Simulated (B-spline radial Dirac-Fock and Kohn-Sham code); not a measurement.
Scattering functions of Am⁷⁵⁺

System: the Am⁷⁵⁺ ion in the configuration [Ar] 3d2.

Input of the calculation (task.json; shells as n, l, electrons):

```json
{"items": [{
  "Z": 95,
  "q": 75,
  "cfg": [[1, 0, 2], [2, 0, 2], [2, 1, 6], [3, 0, 2], [3, 1, 6], [3, 2, 2]],
  "A": 243,
  "rrms": 5.9048,
  "do": ["scatter"],
  "s": [0.0, 0.09, 0.11, 0.13, 0.16, 0.2, 0.25, 0.3, 0.37, 0.45, 0.55, 0.67, 0.82, 1.01, 1.23, 1.5, 1.84, 2.25, 2.75, 3.36, 4.11, 5.02, 6.14],
  "pz": [0, 0.1, 0.15, 0.21, 0.31, 0.44, 0.64, 0.93, 1.4, 2.0, 2.9, 4.1, 6.0, 8.7, 13.0, 18.0, 27.0, 39.0, 56.0, 81.0, 120.0],
  "hv_scatter": [1000, 5000, 8047.8, 17479.3, 20000, 50000, 100000, 500000]
}]}
```

Launch: `python xray_run.py task.json out`

Model: Dirac-Fock densities. Program: a radial B-spline solver. f₀ is the Fourier transform of the spherical electron density, S the Waller-Hartree incoherent function, and s = sin θ/λ. The electron scattering factor follows from the Mott-Bethe formula f_e = 0.023934 Å⁻¹·(Z − f₀)/s².

```tsv
s (Å⁻¹)	f₀	S	f_e (Å)
0	20.000	0.000	–
0.09	19.986	0.014	221.652
0.11	19.980	0.021	148.392
0.13	19.971	0.030	106.256
0.16	19.957	0.045	70.160
0.2	19.932	0.070	44.917
0.25	19.894	0.109	28.761
0.3	19.848	0.157	19.985
0.37	19.770	0.238	13.152
0.45	19.661	0.349	8.904
0.55	19.497	0.517	5.974
0.67	19.261	0.756	4.038
0.82	18.908	1.109	2.708
1.01	18.379	1.629	1.798
1.23	17.668	2.310	1.223
1.5	16.684	3.224	0.833
1.84	15.336	4.427	0.563
2.25	13.661	5.859	0.385
2.75	11.719	7.469	0.264
3.36	9.703	9.157	0.181
4.11	7.882	10.820	0.123
5.02	6.499	12.343	0.084
6.14	5.500	13.727	0.057
```

f₀ starts at the number of electrons, 20, and has fallen to half at s ≈ 3.27 Å⁻¹. The sum of ⟨r²⟩ over the electrons is 0.2300 bohr². For an ion f_e diverges as s goes to zero, because of the net charge.

Values without a named source are computed, but for edge energies of neutral atoms, which are taken from tables.
